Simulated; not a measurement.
Program: an electronic-structure code. Geometries: PBE0-D4/def2-TZVP. ΔE: electronic, gas phase. CCSD(T)/CBS is the MP2 limit (def2-TZVPP, def2-QZVPP) plus CCSD(T) − MP2 in def2-TZVPP, frozen cores. This one scheme is used for every species. Functionals use def2-TZVPP. Close contacts that the SMILES don't draw, and that count in the energies: H···Si 1.61 Å in `ClC1[SiH2][SiH2]1`.

Consider the substitution at a C–B bond: `BC1[SiH2][SiH2]1` + HCl → `ClC1[SiH2][SiH2]1` + BH₃.

```json
{"level": "r2SCAN-D4", "ΔE (kJ/mol)": "192.4"}
{"level": "BHLYP", "ΔE (kJ/mol)": "176.9"}
{"level": "MP2/def2-SVP", "ΔE (kJ/mol)": "196.6"}
{"level": "HF/def2-TZVPP", "ΔE (kJ/mol)": "172.0"}
```

Q: What does CCSD(T)/CBS give? (Best estimate.)

A: The calculation gave: +180.4 kJ/mol. The listed levels differ from it by 12.0, -3.5, 16.2, -8.4 kJ/mol.

Largest T1 diagnostic among the species: 0.015.

From PBE to PBE0 (25 % exact exchange), in def2-TZVPP and without D4, ΔE moves by +5.3 kJ/mol. Leaving LDA and LC-ωPBE aside and taking each functional with its dispersion term where it has one, the values, not all of them listed here, spread over 30.0 kJ/mol, from BLYP-D4 to r2SCAN0-D4. LDA lies +10.7 kJ/mol from PBE without D4.

CCSD(T)/CBS has its own doubt, a few kJ/mol and more with outer-core shells, so smaller differences from it don't rank the levels.

Wall times of runs on species here (2 to 11 atoms): CCSD(T)/def2-SVP single point (4 runs), 0.1 to 3.7 s each; PBE0-D4/def2-TZVP vibrational analysis (4 runs), 1.5 s to 3.1 min each. They ran on 2 threads of Arm Neoverse V1 or Arm Neoverse V2 (where recorded). Some hosts were shared, so the times are rough. The program was a development build.
